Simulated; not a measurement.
Results of a calculation; reference values are marked as such.
Task: These are the eigenvalues of the occupied orbitals of an atom or ion with whole-number occupations (eV). Level of theory: scalar-relativistic Kohn-Sham, Wu-Cohen GGA, spin-polarised, spherical densities, point nucleus (a radial shooting solver on a logarithmic mesh with Libxc functionals).

1s down: -122444.9
1s up: -122444.9
2s up: -23117.42
2s down: -23117.41
2p up: -19049.14
2p down: -19049.13
3s up: -5909.503
3s down: -5909.049
3p up: -4786.993
3p down: -4786.519
3d up: -3849.359
3d down: -3848.988
4s up: -1556.549
4s down: -1556.244
4p up: -1190.420
4p down: -1190.161
4d up: -834.4775
4d down: -834.1923
4f up: -461.3392
4f down: -460.8948
5s up: -382.4313
5s down: -380.9165
5p up: -268.0218
5p down: -266.0424
5d up: -150.7115
5d down: -148.3121
6s up: -90.7231
6s down: -88.4315
6p up: -61.6586
6p down: -59.8962
5f up: -44.1783

Which element is it, and in what charge state? The configuration may be excited. Open shells, if any, are filled with parallel spins first.

Result: Z = 94, plutonium, charge +4: Pu4+ in [Rn] 5f4. The list shows which subshells hold electrons but not how many an open one holds; the 1s level, -4499.8 hartree, gives Z - s = 94.9 by -(Z - s)^2/2, which with screening and relativity narrows Z to a few neighbours, and the depths of the outer levels then fix element, charge and occupations together.

The calculation behind this took 0.4 s on one thread (processor not recorded).
